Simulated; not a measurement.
An input meant for `CN(C)c1ccc(-c2ccc(-c3ccc(-c4ccc(C#N)s4)s3)s2)s1` with charge -1 (charge -1, doublet; atoms displaced at random, 0.03 Å in each coordinate).

```yaml
crystal:
  periodic: [false, false, false]
  atoms:
    - {symbol: C, position_ang: [-7.218012, 1.235984, 0.414148]}
    - {symbol: N, position_ang: [-6.657761, 0.140357, -0.350894]}
    - {symbol: C, position_ang: [-7.423128, -1.065664, -0.703694]}
    - {symbol: C, position_ang: [-5.305923, -0.100586, -0.304004]}
    - {symbol: C, position_ang: [-4.573339, -1.175911, -0.822602]}
    - {symbol: C, position_ang: [-3.093036, -0.958409, -0.780025]}
    - {symbol: C, position_ang: [-2.770577, 0.256835, -0.166854]}
    - {symbol: C, position_ang: [-1.477591, 0.786902, 0.033113]}
    - {symbol: C, position_ang: [-1.104937, 2.090646, 0.488588]}
    - {symbol: C, position_ang: [0.320948, 2.326948, 0.600440]}
    - {symbol: C, position_ang: [1.051279, 1.159105, 0.342662]}
    - {symbol: C, position_ang: [2.497941, 0.945473, 0.330864]}
    - {symbol: C, position_ang: [3.467330, 1.967493, 0.606530]}
    - {symbol: C, position_ang: [4.787157, 1.392535, 0.437778]}
    - {symbol: C, position_ang: [4.860665, 0.013055, 0.238338]}
    - {symbol: C, position_ang: [5.954215, -0.740126, 0.098485]}
    - {symbol: C, position_ang: [5.994271, -2.133849, -0.158047]}
    - {symbol: C, position_ang: [7.323556, -2.673046, -0.279677]}
    - {symbol: C, position_ang: [8.274545, -1.684411, -0.022510]}
    - {symbol: C, position_ang: [9.725295, -1.884228, -0.046715]}
    - {symbol: N, position_ang: [10.838662, -1.968597, 0.084811]}
    - {symbol: S, position_ang: [7.581091, -0.145864, 0.325337]}
    - {symbol: S, position_ang: [3.200237, -0.543416, 0.097533]}
    - {symbol: S, position_ang: [-0.073789, -0.166953, -0.150599]}
    - {symbol: S, position_ang: [-4.257549, 1.169830, 0.226652]}
    - {symbol: H, position_ang: [-6.662441, 2.150572, 0.187172]}
    - {symbol: H, position_ang: [-8.278562, 1.294723, 0.178693]}
    - {symbol: H, position_ang: [-7.126881, 1.049192, 1.536512]}
    - {symbol: H, position_ang: [-8.507428, -0.701675, -0.758745]}
    - {symbol: H, position_ang: [-7.193074, -1.359007, -1.740409]}
    - {symbol: H, position_ang: [-7.425367, -1.879529, -0.006333]}
    - {symbol: H, position_ang: [-4.995526, -2.040086, -1.282669]}
    - {symbol: H, position_ang: [-2.435090, -1.691376, -1.129709]}
    - {symbol: H, position_ang: [-1.805539, 2.904642, 0.754297]}
    - {symbol: H, position_ang: [0.740857, 3.200845, 0.951114]}
    - {symbol: H, position_ang: [3.175006, 3.028509, 0.680687]}
    - {symbol: H, position_ang: [5.650004, 2.016967, 0.681718]}
    - {symbol: H, position_ang: [5.172340, -2.773295, -0.313749]}
    - {symbol: H, position_ang: [7.584276, -3.746804, -0.435790]}
basis:
  gaussian: {orbitals: 6-31G}
total_charge: -1
magnetization: {spin_polarized: true, initial_magnetization: 1}
hamiltonian: {xc: {name: B3LYP-D3}, pseudopotentials: {relativity: scalar}}
accuracy: high
scf: {omitted_lower_state_checks: [starts]}
output: {forces: true}
```

```sh
$ dft run in.yaml --threads 2 --pin off --events-out ev --progress --plain --max-ram 32768MiB --backend cuda --devices 0, --max-vram 18GiB
```

It prints (some lines left out):

```
Error: YAML parse error: error: line 47 column 19: hamiltonian.xc: no functional is named "B3LYP-D3"; the names, which are not case-sensitive, are SVWN5, SPW92, PBE, PBE0, PBEsol, revPBE, revPBE0, RPBE, rPW86-PBE, HSE06, wPBEh, LC-wPBE, HISS, HF, BLYP, B3LYP, B3LYP5, BHLYP, CAM-B3LYP, r2SCAN, r2SCANh, r2SCAN0, r2SCAN50, B97, wB97, wB97X, wB97X-V, B97M-V, wB97M-V, B2PLYP, B2GP-PLYP, PBE0-DH, PBE-QIDH
45 | total_charge: -1
46 | magnetization: {spin_polarized: true, initial_magnetization: 1}
47 | hamiltonian: {xc: {name: B3LYP-D3}, pseudopotentials: {relativity: scalar}}
48 | accuracy: high
49 | scf: {omitted_lower_state_checks: [starts]}
```

**Question.** What is wrong with this run?

**Answer.** The method's name isn't one that the program takes here. The input was rejected before any iteration.

Cost: the run behind this (39 atoms in its input) lasted 0.05 s of wall time on one NVIDIA H100 GPU, with 2 threads of AMD EPYC 7R13. The host and GPU were shared, and the program was a development build.
